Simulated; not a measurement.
Question: The nobelium ion No3+, configuration [Rn] 5f13. All-electron calculation, scalar-relativistic Kohn-Sham, r2SCAN, spin-polarised, spherical densities, finite nucleus; open shells are filled with parallel spins first (spin-orbit coupling, left out, can overturn this in heavy ions); meta-GGA in the generalised Kohn-Sham scheme; Fermi nuclear charge, rms radius 5.9 fm (estimated from 0.836 A^(1/3) + 0.57 fm). Program: a radial shooting solver on a logarithmic mesh with Libxc functionals. Some entries of the table are withheld. Estimate them.

| orbital | occ. | eigenvalue (hartree) | <r^2> (bohr^2) | r(max) (bohr) |
|---|---|---|---|---|
| 1s down | 1 | -5517.069 | 0.0001927 | 0.006631 |
| 1s up | 1 | -5517.069 | 0.0001927 | 0.006631 |
| 2s up | 1 | -1077.304 | 0.002837 | 0.04083 |
| 2s down | 1 | -1077.304 | 0.002837 | 0.04083 |
| 2p up | 3 | -857.6847 | 0.002707 | 0.03612 |
| 2p down | 3 | -857.6846 | 0.002707 | 0.03612 |
| 3s up | 1 | -282.0471 | 0.01822 | 0.1165 |
| 3s down | 1 | -282.0385 | 0.01822 | 0.1165 |
| 3p up | 3 | -222.3149 | 0.02051 | 0.1220 |
| 3p down | 3 | -222.3056 | 0.02050 | 0.1220 |
| 3d up | 5 | -178.4797 | 0.01728 | 0.1005 |
| 3d down | 5 | -178.4725 | 0.01728 | 0.1005 |
| 4s up | 1 | -77.06849 | 0.08232 | 0.2584 |
| 4s down | 1 | -77.06465 | 0.08233 | 0.2584 |
| 4p up | 3 | -57.59816 | 0.09914 | 0.2812 |
| 4p down | 3 | -57.59600 | 0.09915 | 0.2813 |
| 4d up | 5 | -40.80694 | 0.1072 | 0.2837 |
| 4d down | 5 | -40.80400 | 0.1072 | 0.2838 |
| 4f up | 7 | -24.07465 | 0.1006 | 0.2425 |
| 4f down | 7 | -24.06774 | 0.1006 | 0.2425 |
| 5s up | 1 | -18.73519 | 0.3350 | 0.5250 |
| 5s down | 1 | -18.71344 | 0.3347 | 0.5248 |
| 5p up | 3 | -12.49875 | 0.4341 | 0.5890 |
| 5p down | 3 | -12.46909 | 0.4337 | 0.5888 |
| 5d up | 5 | -6.68149 | 0.5810 | 0.6542 |
| 5d down | 5 | -6.64736 | 0.5809 | 0.6538 |
| 6s up | 1 | -3.51989 | 1.598 | 1.095 |
| 6s down | 1 | -3.49588 | 1.606 | 1.096 |
| 6p up | 3 | -2.04554 | 2.518 | 1.332 |
| 6p down | 3 | -2.03110 | 2.534 | 1.335 |
| 5f up | 7 | -1.36821 | 1.210 | 0.7785 |
| 5f down | 6 | -1.33721 | 1.224 | 0.7788 |
| 7s up | 0 | -0.88294 | 9.124 | 2.613 |
| 7s down | 0 | -0.87861 | 9.183 | 2.621 |
| 6d up | 0 | (1) | 5.695 | 1.853 |
| 6d down | 0 | (2) | 5.749 | 1.860 |

Answer: 
(1) 6d up eigenvalue (hartree): -0.84842
(2) 6d down eigenvalue (hartree): -0.84218

Run time: the calculation behind this needed 0.32 s of wall time on one thread of Arm Neoverse V2. The host was shared, so the time is rough.
